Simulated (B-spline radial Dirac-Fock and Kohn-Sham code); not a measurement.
These are calculated numbers from an atomic code on a B-spline grid; the model is independent-particle radiative and Coulomb Auger rates from relativistic LDA hole-state orbitals, with Dirac-Fock energies.

**Question.** A single inner-shell vacancy in a neutral atom gives this computed emission spectrum. Which element, which hole, and which lines?

```tsv
energy (eV)	relative intensity
109827.5	64.4
115029.7	100.0
128581.0	11.5
129809.3	23.0
133305.4	2.9
133638.5	6.2
134675.9	1.6
```

**Answer.** Californium (Z = 98), hole in K (1s). In order of rising energy the lines are Kα2 (K-L2), Kα1 (K-L3), Kβ3 (K-M2), Kβ1 (K-M3), Kβ2'' (K-N2), Kβ2' (K-N3), K-O3.
